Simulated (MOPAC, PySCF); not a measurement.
CH12Si4, SMILES `[SiH3]C([SiH3])([SiH3])[SiH3]`, neutral singlet in the gas phase. 

Cartesian coordinates (Å):
SMILES: [SiH3]C([SiH3])([SiH3])[SiH3]
```xyz
17

Si    -0.5310    -0.3371     1.7963
C      0.0000     0.0000     0.0000
Si     1.4915     1.1822    -0.0094
Si    -1.4451     0.7943    -0.9503
Si     0.4846    -1.6394    -0.8366
H      0.6010    -0.9661     2.5641
H     -1.7110    -1.2717     1.8234
H     -0.9184     0.9498     2.4746
H      1.9257     1.4608    -1.4238
H      2.6457     0.5697     0.7384
H      1.1264     2.4857     0.6494
H     -2.6352    -0.1278    -0.9533
H     -1.0429     1.0685    -2.3749
H     -1.8426     2.0936    -0.3019
H      0.9081    -1.3919    -2.2600
H     -0.6844    -2.5880    -0.8385
H      1.6276    -2.2827    -0.0976
```
Charge 0, multiplicity 1.

All levels are single points at this geometry (PBE-D3(BJ)/def2-SVP); Pople sets use spherical d functions. Orbital energies aren't observables, and empty levels follow the basis.

M06-2X/6-31G* in PySCF gives dipole (D) = 0.00.

Estimate the dipole (D) from each of these levels: PBE-D3(BJ)/def2-TZVP in PySCF; B3LYP/6-311+G** in PySCF; B3LYP/6-31G* in PySCF; B3LYP/LANL2DZ in PySCF; SVWN5/6-31G* in PySCF; HF/3-21G in PySCF; HF/STO-3G in PySCF; PM3 in MOPAC.


```csv
level,dipole (D)
PBE-D3(BJ)/def2-TZVP in PySCF,0.00
B3LYP/6-311+G** in PySCF,0.00
B3LYP/6-31G* in PySCF,0.00
B3LYP/LANL2DZ in PySCF,0.00
SVWN5/6-31G* in PySCF,0.00
HF/3-21G in PySCF,0.00
HF/STO-3G in PySCF,0.00
PM3 in MOPAC,0.00
```
